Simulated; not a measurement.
Values are calculated unless marked as measured or tabulated.
Zn2+, 28 electrons, occupied as [Ne] 3s1 3p6 3d10 4f1 (not the ground configuration).

Level of theory: scalar-relativistic Kohn-Sham, LDA (Slater exchange, Perdew-Wang correlation), spin-polarised, spherical densities, point nucleus; open shells are filled with parallel spins first (a radial shooting solver on a logarithmic mesh with Libxc functionals).

Energy parts (eV):
| part | energy |
|---|---|
| total | -48617.579 |
| kinetic | 49371.127 |
| electron-nucleus | -116246.583 |
| Hartree | 20094.386 |
| exchange-correlation | -1836.509 |

Orbitals (lengths in bohr, moments of r in powers of bohr):
\begin{tabular}{lrrrr}
orbital & occ. & eigenvalue (eV) & <r> & <1/r> \\ \hline
1s up & 1 & -9550.677 & 0.05038 & 30.18 \\
1s down & 1 & -9549.841 & 0.05038 & 30.18 \\
2s up & 1 & -1195.861 & 0.2265 & 6.577 \\
2s down & 1 & -1195.117 & 0.2265 & 6.577 \\
2p up & 3 & -1043.456 & 0.1984 & 6.461 \\
2p down & 3 & -1042.731 & 0.1983 & 6.461 \\
3s up & 1 & -167.4409 & 0.6772 & 2.103 \\
3s down & 0 & -165.8126 & 0.6786 & 2.098 \\
3p up & 3 & -121.8174 & 0.7044 & 1.957 \\
3p down & 3 & -120.2876 & 0.7067 & 1.952 \\
3d up & 5 & -47.5105 & 0.8102 & 1.615 \\
3d down & 5 & -46.2712 & 0.8186 & 1.604 \\
4f up & 1 & -6.3893 & 5.792 & 0.1950 \\
4f down & 0 & -5.7048 & 6.063 & 0.1881 \\
\end{tabular}

The highest occupied level is 4f up at -6.389 eV. The configuration is held as typed, so some empty levels lie below it. The density falls to 0.001 e/bohr^3 at r = 2.94 bohr.

Run on one thread of a shared host, so times are rough (Arm Neoverse N1): 0.21 s of CPU time, 0.21 s wall, 16 iterations on 2486 mesh points.
